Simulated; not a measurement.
All-electron atom: the magnesium ion Mg4+ in 1s1 2s2 2p4 3s1 (not the ground configuration). Calculated with a radial shooting solver on a logarithmic mesh with Libxc functionals: non-relativistic Kohn-Sham, LDA (Slater exchange, Perdew-Wang correlation), spin-unpolarised, spherical densities, point nucleus.

Local quantities along the radius. ELF = 1/(1 + alpha^2) is the electron localisation function; alpha = (tau - tau_W)/tau_unif compares the Pauli kinetic energy density with that of the uniform gas.

```
   r/bohr * ELF (the largest magnitude, 1, reaches the edge; | marks zero)
 0.004668 |                                                      *
 0.005886 |                                                      *
 0.007423 |                                                      *
 0.009287 |                                                      *
  0.01171 |                                                      *
  0.01465 |                                                      *
  0.01848 |                                                      *
   0.0233 |                                                      *
  0.02916 |                                                      *
  0.03677 |                                                      *
  0.04637 |                                                      *
  0.05801 |                                                     *
  0.07316 |                                                    *
  0.09226 |                                               *
   0.1154 |                                 *
   0.1456 |             *
   0.1821 |      *
   0.2297 |       *
   0.2896 |                   *
   0.3624 |                                    *
    0.457 |                                            *
   0.5763 |                                              *
    0.721 |                                          *
   0.9093 |                     *
    1.147 |   *
    1.435 |    *
    1.809 |                                    *
    2.263 |                                                     *
    2.854 |                                                      *
      3.6 |                                                      *
    4.504 |                                                      *
```

On this mesh the ELF has minima near r = 0.21, 1.3 bohr, which separate the shells, and maxima near 0.58 (0.86).

The run behind this took 0.06 s on one thread of Arm Neoverse N1. The host was shared with other jobs.
